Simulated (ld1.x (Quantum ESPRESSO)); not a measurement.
## Wu–Cohen TM semilocal dataset for plutonium (Pu), scalar-relativistic all-electron reference.

ld1.x (Quantum ESPRESSO) 7.5 was run on this input:

```
&input
   title='Pu', zed=94., rel=1, dft='WC', iswitch=3,
   config='[Rn] 5f6 6d0.5 7s1.5 7p0',
   nld=4, rlderiv=3.20, eminld=-6.0, emaxld=5.0, deld=0.02
 /
 &inputp
   pseudotype=1, tm=.true., lloc=2,
   nlcc=.false.,
   file_pseudopw='Pu.pp', file_wfcaegen='ae.wfc', file_wfcncgen='nc.wfc'
 /
4
6S  1  0   2.00   0.00  0.70  0.70  0.0
6P  2  1   6.00   0.00  2.80  2.80  0.0
5F  4  3   6.00   0.00  1.40  1.40  0.0
6D  3  2   0.50   0.00  2.95  2.95  0.0
 &test
   configts(1)='5f6 6s2 6p6 6d0.5 7s1.5 7p0'
 /
```

Command:

```bash
ld1.x < Pu.in > Pu.out
```

The program printed (shortened: banner, matrices, multipoles, cross overlaps and the repeated all-electron block are left out):

```
[... start of the log left out ...]
     Computing logarithmic derivative in   3.19944
     Computing the partial wave expansion
     R is outside the sphere for l=    0 j= 0.00
     R is outside the sphere for l=    1 j= 0.00
       no projector for channel:   2
     R is outside the sphere for l=    3 j= 0.00

     ---------------------- Testing the pseudopotential ----------------------

     Pu
     scalar relativistic calculation

     atomic number is 94.00   valence charge is 16.00
     dft =WC   lsd =0 sic =0 latt =0  beta=0.20 tr2=1.0E-14
     mesh =1293 r(mesh) = 100.15362 xmin = -7.00 dx = 0.01250

     n l     nl             e AE (Ry)        e PS (Ry)    De AE-PS (Ry)
     4 3     5F   1( 6.00)       -0.12528       -0.00000       -0.12528  !
     1 0     6S   1( 2.00)       -3.58312       -3.58312        0.00000
     2 1     6P   1( 6.00)       -1.62579       -0.04933       -1.57646  !
     3 2     6D   1( 0.50)       -0.08785       -0.00000       -0.08785  !
     2 0     7S   1( 1.50)       -0.27710       -1.76879        1.49169  !
     3 1     7P   1( 0.00)       -0.06503       -0.06503        0.00000

     eps = 1.0E+00  iter =201

     Etot =  -59138.529618 Ry,  -29569.264809 Ha, -804620.685723 eV
     Etotps =  -114.698121 Ry,     -57.349061 Ha,   -1560.547436 eV

     Ekin =      75.718566 Ry,      37.859283 Ha,    1030.203571 eV
     Encl =    -218.690801 Ry,    -109.345401 Ha,   -2975.439928 eV
     Ehrt =     109.074451 Ry,      54.537225 Ha,    1484.033503 eV
     Ecxc =     -14.758242 Ry,      -7.379121 Ha,    -200.796112 eV
     Epseu=     -66.042094 Ry,     -33.021047 Ha,    -898.548470 eV

     ---------------------- End of pseudopotential test ----------------------
```

The run took about 2 s on one core of a shared server CPU.
